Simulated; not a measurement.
Input:

Input:
```yaml
crystal:
  periodic: [false, false, false]
  atoms:
    - {symbol: Si, position_ang: [-3.24254524, 0.12090775, 0.65960470]}
    - {symbol: O, position_ang: [-1.69788195, -0.41151646, 0.45069979]}
    - {symbol: C, position_ang: [-0.62734102, 0.42395338, 0.03877313]}
    - {symbol: C, position_ang: [0.62734102, -0.42395338, -0.03877313]}
    - {symbol: O, position_ang: [1.69788195, 0.41151646, -0.45069979]}
    - {symbol: Si, position_ang: [3.24254524, -0.12090775, -0.65960470]}
    - {symbol: H, position_ang: [-3.29696128, 1.18623411, 1.69229315]}
    - {symbol: H, position_ang: [-3.78359946, 0.67637531, -0.60650862]}
    - {symbol: H, position_ang: [-4.03130235, -1.05099664, 1.08649888]}
    - {symbol: H, position_ang: [-0.47152385, 1.24041760, 0.75215771]}
    - {symbol: H, position_ang: [-0.83045273, 0.86436193, -0.94336552]}
    - {symbol: H, position_ang: [0.83045273, -0.86436193, 0.94336552]}
    - {symbol: H, position_ang: [0.47152385, -1.24041760, -0.75215771]}
    - {symbol: H, position_ang: [3.78359946, -0.67637531, 0.60650862]}
    - {symbol: H, position_ang: [4.03130235, 1.05099664, -1.08649888]}
    - {symbol: H, position_ang: [3.29696128, -1.18623411, -1.69229315]}
basis:
  gaussian:
    orbitals: def2-TZVPD
hamiltonian:
  xc: {name: wB97M-V}
total_charge: 1
magnetization: {spin_polarized: true, initial_magnetization: 1}
```

Q: Which total energy does the run end on?

A: -811.28789 Eh (wB97M-V/def2-TZVPD). The basis has 330 functions.

This state (charge 1, doublet) is run at the relaxed geometry of the species with charge 0 and multiplicity 1.
